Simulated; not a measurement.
Calculated with an electronic-structure code (gas phase, PBE0-D4/def2-TZVP geometries, no zero-point term in ΔE). CBS: MP2 limit from def2 TZ/QZ plus the TZ coupled-cluster correction, frozen cores. This one scheme is used for every species. Double bonds are as drawn, so ΔE can hold a change between cis and trans. DFT in def2-TZVPP. B3LYP here is the variant with VWN-RPA as its local correlation; programs differ in this. For Br outer-core shells are correlated without core-valence functions, which leaves a few kJ/mol of doubt a bond. Scalar relativity is left out up to krypton.

Consider the formal exchange of groups at the Al–Cl bond: `[AlH2][Cl]` + `C/C=C(\C)Br` → `C/C(Br)=[CH]\[AlH2]` + `CCl`.

`[AlH2][Cl]`:

Cartesian coordinates in Å:
```
Al 0.047 0.104 -0.113
Cl -0.565 -1.258 1.360
H 0.631 1.485 0.370
H -0.113 -0.332 -1.618
```

`C/C=C(\C)Br`:

Z-matrix (Å, degrees):
```
C
C 1 1.491
H 1 1.094 2 110.4
H 1 1.094 2 110.4 3 117.7
H 1 1.089 2 113.2 3 -121.1
C 2 1.327 1 126.2 3 121.2
H 2 1.085 1 116.0 3 -58.8
Br 6 1.908 2 118.2 1 -180.0
C 6 1.486 2 129.1 1 0.0
H 9 1.093 6 110.6 2 -120.7
H 9 1.090 6 111.3 2 0.0
H 9 1.093 6 110.6 2 120.7
```

`C/C(Br)=[CH]\[AlH2]`:

Cartesian coordinates in Å:
```
C -0.744 1.227 -0.497
C -0.210 -0.085 -0.950
Br -0.559 -0.386 -2.814
C 0.438 -1.008 -0.241
Al 0.873 -0.872 1.643
H -1.824 1.276 -0.659
H -0.534 1.383 0.562
H -0.297 2.040 -1.074
H 0.742 -1.905 -0.776
H 0.464 0.407 2.488
H 1.650 -2.077 2.318
```

`CCl`:

```xyz
5

C    -0.053   -0.128    0.046
Cl    0.590    1.426   -0.516
H     0.028   -0.851   -0.762
H    -1.095    0.008    0.328
H     0.530   -0.455    0.904
```

```json
{"level": "PBE-D4", "ΔE (kJ/mol)": "171.8", "difference from CCSD(T)/CBS": "-11.7"}
{"level": "r2SCAN-D4", "ΔE (kJ/mol)": "180.7", "difference from CCSD(T)/CBS": "-2.8"}
{"level": "PBE0-D4", "ΔE (kJ/mol)": "179.9", "difference from CCSD(T)/CBS": "-3.6"}
{"level": "B3LYP-D4", "ΔE (kJ/mol)": "177.4", "difference from CCSD(T)/CBS": "-6.1"}
{"level": "ωB97X-V", "ΔE (kJ/mol)": "182.8", "difference from CCSD(T)/CBS": "-0.7"}
{"level": "ωB97M-V", "ΔE (kJ/mol)": "182.4", "difference from CCSD(T)/CBS": "-1.1"}
{"level": "r2SCAN", "ΔE (kJ/mol)": "180.7", "difference from CCSD(T)/CBS": "-2.8"}
{"level": "PBE0", "ΔE (kJ/mol)": "180.6", "difference from CCSD(T)/CBS": "-2.9"}
{"level": "HF/def2-TZVPP", "ΔE (kJ/mol)": "192.9", "difference from CCSD(T)/CBS": "9.4"}
{"level": "MP2/def2-TZVPP", "ΔE (kJ/mol)": "185.9", "difference from CCSD(T)/CBS": "2.4"}
{"level": "SCS-MP2/def2-TZVPP", "ΔE (kJ/mol)": "183.7", "difference from CCSD(T)/CBS": "0.2"}
{"level": "CCSD/def2-TZVPP", "ΔE (kJ/mol)": "186.0", "difference from CCSD(T)/CBS": "2.5"}
{"level": "CCSD(T)/def2-TZVPP", "ΔE (kJ/mol)": "182.8", "difference from CCSD(T)/CBS": "-0.7"}
{"level": "HF/def2-QZVPP", "ΔE (kJ/mol)": "192.6", "difference from CCSD(T)/CBS": "9.1"}
{"level": "SCS-MP2/def2-QZVPP", "ΔE (kJ/mol)": "184.3", "difference from CCSD(T)/CBS": "0.8"}
{"level": "HF/CBS(def2)", "ΔE (kJ/mol)": "192.6", "difference from CCSD(T)/CBS": "9.1"}
{"level": "CCSD(T)/CBS", "ΔE (kJ/mol)": "183.5", "difference from CCSD(T)/CBS": "0"}
```

Largest T1 diagnostic among the species: 0.010.

From PBE to PBE0 (25 % exact exchange), in def2-TZVPP and without D4, ΔE moves by +8.0 kJ/mol. In def2-TZVPP, CCSD(T) changes the Hartree–Fock value by −10.0 kJ/mol (the triples alone add −3.2 kJ/mol) and MP2 changes it by −7.0 kJ/mol.

CCSD(T)/CBS has its own doubt, a few kJ/mol and more with outer-core shells, so smaller differences from it don't rank the levels.

Wall times of runs on species here (4 to 12 atoms): PBE-D4/def2-TZVPP single point (4 runs), 0.5 to 3.3 s each; B97M-V/def2-TZVPP single point (2 runs), 1.6 to 4.9 s each; r2SCAN-D4/def2-TZVPP single point (4 runs), 1.2 to 6.5 s each; wB97M-V/def2-TZVPP single point (4 runs), 1.8 to 17 s each; PBE0-D4/def2-TZVP relaxation (4 runs), 1.8 to 45 s each; CCSD(T)/def2-TZVPP single point (4 runs), 0.85 s to 6.3 min each. They ran on 2 to 4 threads of Arm Neoverse V1 (where recorded). Some hosts were shared with other jobs. The program was a development build.
